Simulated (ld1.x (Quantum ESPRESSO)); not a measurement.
**Transferability test, PAW potential for iron**

iron, PAW, made with ld1.x (Quantum ESPRESSO) 7.5 (LDA (PZ), scalar-relativistic). Core [Ne], reference 3s2 3p6 3d7 4s1 4p0. Waves: 3s (bound): rcut 1.35, rcutus 1.70 bohr; 4s (bound): rcut 1.35, rcutus 1.70 bohr; 3p (bound): rcut 1.30, rcutus 1.50 bohr; 4p (bound, empty): rcut 1.30, rcutus 1.50 bohr; 3d (bound): rcut 1.10, rcutus 1.55 bohr; 3d channel at 0.4 Ry: rcut 1.10, rcutus 1.55 bohr. Local part: all-electron potential smoothed inside 1.55 bohr (lloc = -1). Core correction: Bessel-smoothed model core, default radius (core density twice the valence density). Augmentation charge: GAUSS, radius 1.25 bohr.

Energies are relative to the spin-unpolarised reference configuration 3s2 3p6 3d7 4s1 4p0; without spin polarisation the order of configurations can differ from experiment. Spin-polarised rows fill each open shell by Hund’s rule, majority spin first. Not all tests gave a result: 1 of 9 tests not solved or not reliable. Left out of the table: 3s2 3p6 3d5 4s0 4p0 (solver errors, printed error -2320 eV).

Its overlap operator is not positive definite in a basis up to 400 Ry (lowest eigenvalue s -1.06), so the file is unfit for use: the generalised eigenproblem breaks down once the basis is large enough, and its test numbers describe a broken file.

| valence configuration | charge | ΔE all-electron (eV) | error AE − PS (meV) |
| --- | --- | --- | --- |
| 3s2 3p6 3d6 4s2 4p0 | 0 | 0.829 | +15 |
| 3s2 3p6 3d6 4s1 4p0 | +1 | 9.810 | +31 |
| 3s2 3p6 3d6 4s0 4p0 | +2 | 26.302 | -0.8 |
| 3s2 3p5 3d6 4s2 4p0 | +1 | 68.413 | +227 |
| 3s2 3p6 3d5 4s2 4p1 | 0 | 9.690 | +182 |
| 3s1 3p6 3d6 4s2 4p0 | +1 | 102.223 | +366 |
| 3s2 3p6 3d7 4s1 4p0 (spin-polarised) | 0 | -2.153 | -1.5 |
| 3s2 3p6 3d6 4s2 4p0 (spin-polarised) | 0 | -2.560 | +12 |

The ghost test of this file was not conclusive.

Timing: the calculation behind this took 2.9 s (wall time) on one thread (processor not recorded).
